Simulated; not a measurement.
`C[SiH2]S[SiH2]F` + `C[CH2][GeH]([F])[Cl]` → `F[SiH2][GeH]([F])[Cl]` + `CCS[SiH2]C`  (redistribution)

Isolated molecules relaxed with PBE0-D4/def2-TZVP; ΔE leaves out vibrations. CCSD(T)/CBS is the MP2 limit (def2-TZVPP, def2-QZVPP) plus CCSD(T) − MP2 in def2-TZVPP, frozen cores. Functionals use def2-TZVPP. B3LYP here is the variant with VWN-RPA as its local correlation; programs differ in this. For Ge outer-core shells are correlated without core-valence functions, which leaves a few kJ/mol of doubt a bond. Scalar relativity is left out up to krypton. One conformer a species, not always the lowest.

```
             level  ΔE (eV)
           PBE0-D4     1.23
           ωB97M-V     1.31
            r2SCAN     1.28
             B3LYP     1.18
   CCSD/def2-TZVPP     1.32
CCSD(T)/def2-TZVPP     1.32
    MP2/def2-QZVPP     1.41
SCS-MP2/def2-QZVPP     1.35
```

(1) What does CCSD(T)/CBS give? (Estimate.)

Largest T1 diagnostic among the species: 0.012.

Results:

(1) Computed: +1.32 eV. The listed levels differ from it by -0.09, -0.01, -0.04, -0.14, 0.00, 0.00, 0.09, 0.03 eV.

From PBE to PBE0 (25 % exact exchange), in def2-TZVPP and without D4, ΔE moves by +0.07 eV. In def2-TZVPP, CCSD(T) changes the Hartree–Fock value by +0.03 eV (the triples alone add +0.00 eV) and MP2 changes it by +0.12 eV.

CCSD(T)/CBS has its own doubt, a few kJ/mol and more with outer-core shells, so smaller differences from it don't rank the levels.

Wall times of runs on species here (8 to 15 atoms): PBE0-D4/def2-TZVPP single point (4 runs), 2.1 to 6 s each on 2 to 4 threads, plus one NVIDIA H100 GPU for one of the runs; PBE0-D4/def2-TZVP vibrational analysis, 2.8 min on 4 threads. They ran on AMD EPYC 7R13 or Arm Neoverse V1 (where recorded). Some hosts and some GPUs were shared with other jobs. The program was a development build.
